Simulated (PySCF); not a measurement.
NICS in one family of compounds.

Probes without a nucleus sit at each ring's centroid and 1 Å off its mean plane on both sides; NICS is minus the shielding there, NICSzz its component along the normal. Level: GIAO PBE0/pcSseg-1 (PySCF, non-relativistic, gas phase) on the GFN2-xTB geometries, one conformer each. Atom numbers follow the mapped SMILES.

Question: Order these rings by mean NICS(1)zz, lowest (most negative) first (ppm).
A. ring N3–N4–N5–C6–C9 in `[CH3:1][CH2:2][n:3]1[n:4][n:5][c:6]([S:7][CH3:8])[c:9]1[CH3:10]`
B. ring N3–N4–N5–C6–C11 in `[CH3:1][CH2:2][n:3]1[n:4][n:5][c:6]([C:7]([F:8])([F:9])[F:10])[c:11]1[CH3:12]`
C. ring N3–N4–N5–C6–C7 in `[CH3:1][CH2:2][n:3]1[n:4][n:5][cH:6][c:7]1[CH3:8]`
D. ring N3–C4–C5–N6–N7 in `[CH3:1][CH2:2][n:3]1[cH:4][cH:5][n:6][n:7]1`

Answer: D (-34.2), C (-32.2), B (-30.7), A (-29.7).

```csv
SMILES,ring,NICS(0),NICS(1),NICS(1)zz,HOMA,rms pucker (Å),ring atoms with four or more neighbours
CCn1ccnn1,5-membered ring with 3 N; formal bonds all aromatic,-13.4,-13.4,-34.2,0.95,0.00,0
CCn1nncc1C,5-membered ring with 3 N; formal bonds all aromatic,-12.5,-12.9,-32.2,0.95,0.00,0
CCn1nnc(C(F)(F)F)c1C,5-membered ring with 3 N; formal bonds all aromatic,-12.6,-12.8,-30.7,0.94,0.00,0
CCn1nnc(SC)c1C,5-membered ring with 3 N; formal bonds all aromatic,-11.9,-12.4,-29.7,0.96,0.00,0
```

NICS(0) gives another order. The isotropic NICS(1) gives the same order. HOMA uses Krygowski's 1993 parameters. NICS(1) and NICS(1)zz are means over the two faces.

Timing: 4 timed runs behind this (PBE0/pcSseg-1 NMR shielding; inputs of 14 to 21 atoms) took 15 s to 2.4 min of wall time each, on one thread of Arm Neoverse V1 (where recorded). Some hosts were shared, so the times are rough.
